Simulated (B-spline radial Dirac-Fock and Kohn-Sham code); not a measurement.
Compton profile of Mt⁶⁷⁺

System: meitnerium as Mt⁶⁷⁺ in the configuration 1s2 2s2 2p6 3s2 3p6 3d10 4s2 4p6 4d6 (predicted ground configuration).

Input file task.json (cfg lists n, l and occupation; rrms is the nuclear radius in fm):

```json
{"items": [{
  "Z": 109,
  "q": 67,
  "cfg": [[1, 0, 2], [2, 0, 2], [2, 1, 6], [3, 0, 2], [3, 1, 6], [3, 2, 10], [4, 0, 2], [4, 1, 6], [4, 2, 6]],
  "A": 277,
  "rrms": 6.0196,
  "do": ["scatter"],
  "s": [0.0, 0.05, 0.1, 0.15, 0.2, 0.25, 0.3, 0.35, 0.4, 0.45, 0.5, 0.6, 0.7, 0.8, 0.9, 1.0, 1.1, 1.2, 1.4, 1.6, 1.8, 2.0, 2.5, 3.0, 3.5, 4.0, 5.0, 6.0],
  "pz": [0, 0.1, 0.2, 0.3, 0.4, 0.5, 0.6, 0.8, 1.0, 1.2, 1.4, 1.6, 1.8, 2.0, 2.5, 3.0, 4.0, 5.0, 7.0, 10.0, 15.0, 20.0, 30.0, 40.0, 60.0, 100.0],
  "hv_scatter": [8047.8, 10000, 17479.3, 50000, 100000, 200000, 500000, 1000000]
}]}
```

Launch: `python xray_run.py task.json out`

Level of theory: the impulse approximation on Dirac-Fock densities; a radial B-spline solver. pz is in atomic units of momentum; subshell profiles are per electron, for a selection of subshells; open shells are spread over both j values by their weights.

```
 pz   J total   J 3p1/2   J 4p1/2   J 4d5/2
  0     1.280    0.0254    0.0484    0.0402
0.8     1.276    0.0254    0.0484    0.0402
  1     1.274    0.0254    0.0484    0.0402
1.2     1.271    0.0254    0.0484    0.0402
1.4     1.267    0.0254    0.0484    0.0402
1.6     1.264    0.0254    0.0483    0.0402
1.8     1.259    0.0254    0.0483    0.0402
  2     1.254    0.0254    0.0482    0.0402
2.5     1.240    0.0254    0.0479    0.0401
  3     1.222    0.0253    0.0474    0.0401
  4     1.175    0.0253    0.0456    0.0398
  5     1.114    0.0251    0.0425    0.0392
  7    0.9628    0.0244    0.0328    0.0355
 10    0.7252    0.0222    0.0163    0.0238
 15    0.4622    0.0156   0.00480   0.00642
 20    0.3193   0.00872   0.00430   0.00267
 30    0.1564   0.00185   0.00145   0.00205
 40   0.08239  0.000896  0.000321  0.000816
 60   0.02908  0.000742  0.000232  9.06e-05
100  0.007597  0.000200  6.87e-05  2.28e-06
```

J(0) = 1.280. The 4p3/2 subshell gives the largest part, 17 %.

Mean momentum ⟨p⟩ by subshell (a.u.): 1s1/2 163, 2s1/2 57.5, 2p1/2 73.4, 2p3/2 50.7, 3s1/2 27.5, 3p1/2 32.6, 3p3/2 26.0, 3d3/2 31.0, 3d5/2 29.4, 4s1/2 16.2, 4p1/2 18.2, 4p3/2 15.8, 4d3/2 17.9, 4d5/2 17.3.

Values without a named source are computed, but for edge energies of neutral atoms, which are taken from tables.
